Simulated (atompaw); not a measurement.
**Building the PAW (atompaw) potential for manganese (PBEsol, scalar-relativistic).**

Input for atompaw 4.2.0.5:

```
Mn 25
GGA-PBESOL scalarrelativistic loggrid 1500 logderivrange -8 5 326
4 4 3 0 0 0
4 1 0
3 2 5
0 0 0
c
c
v
v
c
v
v
v
2
1.40 1.20 1.00 0.75
n
n
y
-0.2
n
custom rrkj gramschmidtortho sinc
3 -0.5 vpsmatchnc
1.05
1.40
1.40
1.40
1.40
1.30
PWSCFOUT
UPFDX 0.0125d0 UPFXMIN -7.d0 UPFZMESH 25.d0
END
```

Command:

```bash
atompaw < Mn.input > Mn.log
```

Output (summary file):

```
[... start of the log left out ...]
   Valence                  :     -283.54146466521621

 PAW parameters:
       lmax =            2
         rc =    1.4021082283324733
        irc =         1011
   rc_shape =    1.2081459633945648
    rc_vloc =    1.0071271113432880
    rc_core =   0.75393943414346865
   Vloc: VPS match (norm-conservation) with l= 3;e=  -5.0000E-01
   Projector type: RRKJ pseudization + Gram-Schmidt ortho.
   Sinc^2 compensation charge shape zeroed at   1.2081E+00

 Number of basis functions     6
 No.   n  nodes  l      Energy         Cp coeff         Occ
  1    3    2    0   -0.6294736E+01  0.1000000E+01  0.2000000E+01
  2    4    3    0   -0.3766784E+00 -0.2939188E-01  0.2000000E+01
  3    3    1    1   -0.4004392E+01  0.1000000E+01  0.6000000E+01
  4    4    2    1   -0.9902860E-01 -0.5083425E+00  0.0000000E+00
  5    3    0    2   -0.4993667E+00  0.1000000E+01  0.5000000E+01
  6  999    1    2   -0.2000000E+00  0.5242688E-01  0.0000000E+00

 Eigenvalues of overlap operator (in the basis of projectors):
    1       -9.05702778E+00
    2       -4.76514362E+00
    3       -6.30654216E-03
    4        1.37079013E+00
    5        2.06870809E+01
    6        1.34230927E+02

The overlap operator has at least one negative eigenvalue!
It might be not positive definite...
Program is stopping.
This probably means that your projectors are too similar
or that your PAW basis is incomplete.
Advice: try to change your input parameters (f.i. : reference energies).
```

The run stopped because the overlap operator built from these waves and projectors is not positive definite.

The run took about 4.6 s on one core of a shared server CPU.
